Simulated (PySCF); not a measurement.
Screening by computed properties: pick the candidate that meets the target.

Species are written as SMILES; each is one conformer at its optimised geometry, gas phase, non-relativistic unless stated; the electronic structure was computed with PySCF and density fitting.

The conformers computed, where there is a choice (atom-mapped SMILES and torsion angles):
- `[OH:1][c:2]1[cH:3][c:4]([F:5])[cH:6][c:7]([CH:8]([F:9])[F:10])[cH:11]1`: C6–C7–C8–F9 122°, H–O1–C2–C3 0°
- `[CH3:1][SiH:2]([CH3:3])[NH:4][NH:5][CH:6]1[CH2:7][CH2:8]1`: C1–Si2–N4–N5 168°, Si2–N4–N5–C6 64°, N4–N5–C6–C7 154°
- `[NH2:1][CH2:2][CH2:3][NH:4][c:5]1[cH:6][cH:7][cH:8][cH:9][cH:10]1`: N1–C2–C3–N4 -58°, C2–C3–N4–C5 176°, C3–N4–C5–C6 -166°, H–N1–C2–C3 -66°, H–N1–C2–C3 175°
- `[CH3:1][c:2]1[cH:3][n:4][n:5]([CH3:6])[c:7]1[CH:8]1[CH2:9][CH2:10]1`: N5–C7–C8–C9 -72°
- `[CH2:1]=[C:2]([CH3:3])[C:4]([F:5])=[C:6]=[O:7]`: C1–C2–C4–F5 0°
- `[CH3:1][C:2]#[C:3][Si@@H:4]1[CH2:5][C@@H:6]([CH2:7][SiH3:8])[SiH2:9]1`: C5–C6–C7–Si8 -173°

Question: Wanted: dipole moment above 2.6 D (PBE0/pcSseg-1) and HOMO energy below -6.3 eV (PBE0/pcSseg-1), at GFN2-xTB geometries. Which candidate meets both?
A. `Oc1cc(F)cc(C(F)F)c1`
B. `NCCNc1ccccc1`
C. `Cc1cnn(C)c1C1CC1`
D. `C[SiH](C)NNC1CC1`

Answer: C. Computed values:
```csv
species,dipole moment,HOMO energy
C[SiH](C)NNC1CC1,0.68 D,-6.22 eV
Oc1cc(F)cc(C(F)F)c1,2.50 D,-7.15 eV
Cc1cnn(C)c1C1CC1,2.73 D,-6.43 eV
NCCNc1ccccc1,3.55 D,-5.48 eV
```

Question: Wanted: HOMO–LUMO gap above 7 eV (PBE0/pcSseg-1) and smallest rotational constant below 0.8 GHz (GFN2-xTB), at GFN2-xTB geometries. Which candidate meets both?
A. `C[SiH](C)NNC1CC1`
B. `Cc1cnn(C)c1C1CC1`
C. `CC#C[Si@@H]1C[C@@H](C[SiH3])[SiH2]1`
D. `FC(c1cc(cc(c1)O)F)F`
E. `C(=C=O)(F)C(C)=C`

Answer: A. Computed values:
| species | HOMO–LUMO gap | smallest rotational constant |
| --- | --- | --- |
| C(=C=O)(F)C(C)=C | 4.23 eV | 1.459 GHz |
| FC(c1cc(cc(c1)O)F)F | 6.15 eV | 0.561 GHz |
| CC#C[Si@@H]1C[C@@H](C[SiH3])[SiH2]1 | 6.93 eV | 0.365 GHz |
| Cc1cnn(C)c1C1CC1 | 7.08 eV | 0.835 GHz |
| C[SiH](C)NNC1CC1 | 7.44 eV | 0.745 GHz |

Time and hardware: 6 timed runs behind this (PBE0/pcSseg-1 NMR shielding; inputs of 12 to 23 atoms) took 41 s to 3.3 min of wall time each (median 76 s), on one thread of various Arm Neoverse and Intel Xeon processors (where recorded). Some hosts were shared, so the times are rough.
